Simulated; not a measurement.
Reaction (redistribution): `[CH3][GaH][Se]C` + `CCB(C)F` → `C[CH2][GaH][CH3]` + `C[Se]B(C)F`

Computed with an electronic-structure code on PBE0-D4/def2-TZVP structures; ΔE is electronic, products minus reactants. CBS: MP2 limit from def2 TZ/QZ plus the TZ coupled-cluster correction, frozen cores. Functionals use def2-TZVPP. For Ga, Se outer-core shells are correlated without core-valence functions, which leaves a few kJ/mol of doubt a bond. Scalar relativity is left out up to krypton. One conformer a species, not always the lowest.

| level | ΔE (kcal/mol) |
| --- | --- |
| BHLYP-D4 | 19.3 |
| CCSD(T)/def2-TZVPP | 16.5 |
| MP2/def2-QZVPP | 15.9 |
| MP2/CBS(def2) | 15.9 |

Question: What does CCSD(T)/CBS give? (Estimate.)

Answer: Computed: +16.5 kcal/mol. The listed levels differ from it by 2.8, 0.0, -0.6, -0.6 kcal/mol.

Question: What do rigid-rotor, harmonic-oscillator terms from PBE0-D4/def2-TZVP frequencies (298.15 K, 1 bar) make of the CCSD(T)/CBS value? (Best estimate.)

Answer: The calculation gave: ΔZPE = -0.6 kcal/mol, ΔH = +15.9 kcal/mol, ΔS = -10 J/(mol·K), ΔG = +16.6 kcal/mol. Modes under 50 cm⁻¹ make the entropy rough.

Largest T1 diagnostic among the species: 0.011.

In def2-TZVPP, CCSD(T) changes the Hartree–Fock value by −4.8 kcal/mol (the triples alone add −0.6 kcal/mol) and MP2 changes it by −5.4 kcal/mol. From BLYP to BHLYP (50 % exact exchange), in def2-TZVPP and without D4, ΔE moves by +2.1 kcal/mol. At CCSD(T), def2-SVP lies +1.5 kcal/mol from the extrapolated value and def2-TZVPP −0.0 kcal/mol.

CCSD(T)/CBS has its own doubt, a few kJ/mol and more with outer-core shells, so smaller differences from it don't rank the levels.

Wall-clock times of runs on species here (11 to 13 atoms): PBE0-D4/def2-TZVPP single point (4 runs), 2.1 to 6 s each; CCSD(T)/def2-SVP single point (4 runs), 4 to 19 s each; PBE0-D4/def2-TZVP relaxation (4 runs), 27 to 46 s each; CCSD(T)/def2-TZVPP single point (4 runs), 96 s to 8.1 min each. They ran on 4 threads of Arm Neoverse V2 or Intel Xeon at 2.6 GHz (where recorded). Some hosts were shared, and the program was a development build.
